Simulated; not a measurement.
Consider the ligand exchange at the Al–C bond: `[CH3][AlH][CH]=O` + H₂S → `[CH3][AlH][SH]` + `C=O`.

Computed with an electronic-structure code on PBE0-D4/def2-TZVP structures; ΔE is electronic, products minus reactants. CCSD(T)/CBS is the MP2 limit (def2-TZVPP, def2-QZVPP) plus CCSD(T) − MP2 in def2-TZVPP, frozen cores. This one scheme is used for every species. Functionals use def2-TZVPP. HSE06 is defined as in plane-wave codes. Each species was taken in one conformer, which may not be the lowest.

```csv
level,ΔE (kJ/mol),difference from CCSD(T)/CBS
revPBE-D4,-138.8,4.2
PBE0-D4,-144.9,-1.9
r2SCAN0-D4,-149.6,-6.6
HSE06-D4,-145.0,-2.0
PBE-QIDH,-149.3,-6.3
BHLYP,-144.1,-1.1
MP2/def2-TZVPP,-149.1,-6.1
HF/def2-QZVPP,-148.1,-5.1
MP2/def2-QZVPP,-148.9,-5.9
CCSD/CBS(def2),-143.2,-0.2
CCSD(T)/CBS,-143.0,0
```

Largest T1 diagnostic among the species: 0.015.

From BLYP to BHLYP (50 % exact exchange), in def2-TZVPP and without D4, ΔE moves by −10.1 kJ/mol. Leaving LDA and LC-ωPBE aside and taking each functional with its dispersion term where it has one, the values, not all of them listed here, spread over 14.9 kJ/mol, from r2SCAN0-D4 to BLYP-D4.

CCSD(T)/CBS has its own doubt, a few kJ/mol and more with outer-core shells, so smaller differences from it don't rank the levels.

Wall-clock times of runs on species here (3 to 9 atoms): HSE06-D4/def2-TZVPP single point, 0.45 s; PBE0-D4/def2-TZVP vibrational analysis (4 runs), 2.9 s to 2.4 min each. They ran on 2 threads of Arm Neoverse V1 (where recorded). Some hosts were shared, so the times are rough. The program was a development build.
